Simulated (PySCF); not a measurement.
# [Ce(NCS)2]+ at several levels of theory

Computed with PySCF 2.14.0 (density fitting, no spin-orbit coupling) at the geometry relaxed with PBE0:

```xyz
7
[Ce(NCS)2]+ (singlet in the valence; each metal's 4f electrons, 1 of them, lie in its core potential, out of spins and levels)
Ce    0.0000    0.0000   -1.3233
N     1.7662    0.0000   -0.0449
C     2.6723    0.0000    0.7722
S     3.8369    0.0000    1.8047
N    -1.7662    0.0000   -0.0449
C    -2.6723    0.0000    0.7722
S    -3.8369    0.0000    1.8047
```

```csv
level,basis,state,HOMO (eV),gap (eV),charge on Ce1 (e),population of f-type functions on Ce1 (polarisation alone where 4f lies in the core),dipole about the centre of mass (D),largest force component (eV/Å)
PBE0,"Ce lcecp-1-SVP with ECP47, N def2-SVP, C def2-SVP, S def2-SVP",singlet,-10.85,4.06,1.52,0.06,7.76,0.02
PBE0,"Ce lcecp-1-TZVP with ECP47, N def2-TZVP, C def2-TZVP, S def2-TZVP",singlet,-10.83,4.07,1.73,0.08,7.78,0.40
```

In the lcecp rows the 4f levels are missing from HOMO and gap, and the state counts the valence alone.

Charges are Mulliken's, which hang on the basis. The relaxation used the grid (50, 194), these runs (75, 302) or, all-electron (x2c bases, spin-free X2C Hamiltonian), (99, 590).

Q: A further run in the first row's basis gives HOMO (eV) -12.87, gap (eV) 7.99, charge on Ce1 (e) 1.59, population of f-type functions on Ce1 (polarisation alone where 4f lies in the core) 0.07, dipole about the centre of mass (D) 8.79, largest force component (eV/Å) 0.18. Which level was it?
A. TPSSh
B. wB97X

A: B. The others give HOMO -10.28 eV (TPSSh).

In the first row's basis the gap widens with exact exchange: 3.3 to 4.1 eV for TPSSh, PBE0 (a fixed share); 8.0 eV for wB97X (rising or full at long range).

An lcecp potential fixes the number of 4f electrons, so in runs with it no electron can move into or out of that shell.

Time and hardware: 4 timed runs behind this (inputs of 7 atoms) needed 11 to 26 s of wall time each, on 2 threads of Arm Neoverse V1. The hosts were shared, so the times are rough.
